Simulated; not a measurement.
Program: an electronic-structure code.

input.yaml

```yaml
crystal:
  periodic: [false, false, false]
  atoms:
    - { symbol: B, position_ang: [-0.006744, -0.408908, 0.227274] }
    - { symbol: "N", position_ang: [0.155872, -0.47316, 1.627729] }
    - { symbol: H, position_ang: [-0.636646, -0.504817, 2.229489] }
    - { symbol: H, position_ang: [1.007665, -0.716738, 2.079746] }
    - { symbol: O, position_ang: [0.976553, -0.536803, -0.688214] }
    - { symbol: H, position_ang: [1.845908, -0.661296, -0.339325] }
    - { symbol: F, position_ang: [-1.233371, -0.179428, -0.237303] }
    - { symbol: O, position_ang: [-0.531539, 2.72705, 0.620857] }
    - { symbol: H, position_ang: [-1.162625, 2.244936, 0.103009] }
    - { symbol: H, position_ang: [-0.325774, 2.156966, 1.34964] }
basis:
  gaussian: { orbitals: "6-31G*" }
hamiltonian:
  xc: hf
neb:
  order_check: false
  images: 5
  f_tol: 0.03
  max_iterations: 8
  initial_path: linear
  final_atoms:
    - { symbol: B, position_ang: [-0.006744, -0.408908, 0.227274] }
    - { symbol: "N", position_ang: [0.155872, -0.47316, 1.627729] }
    - { symbol: H, position_ang: [-0.636646, -0.504817, 2.229489] }
    - { symbol: H, position_ang: [1.007665, -0.716738, 2.079746] }
    - { symbol: O, position_ang: [0.976553, -0.536803, -0.688214] }
    - { symbol: H, position_ang: [1.845908, -0.661296, -0.339325] }
    - { symbol: F, position_ang: [-1.233371, -0.179428, -0.237303] }
    - { symbol: O, position_ang: [-0.531539, 2.72705, 0.620857] }
    - { symbol: H, position_ang: [-1.162625, 2.244936, 0.103009] }
    - { symbol: H, position_ang: [-0.325774, 2.156966, 1.34964] }
```

Run as:

```bash
$ dft run input.yaml --threads 1 --pin off --max-ram 2048MiB --backend cpu --events-out ev --progress --plain --runs-dir out
```

Q: What happens when this is run?

A: The input was rejected before any iteration.

```
Error: invalid value for `neb.final_atoms`: is identical to crystal.atoms — the two endpoints must differ for a path to exist
```

Cost: the run behind this (10 atoms in its input) lasted 0.02 s of wall time on one thread of Arm Neoverse V2. The host was shared, and the program was a development build.
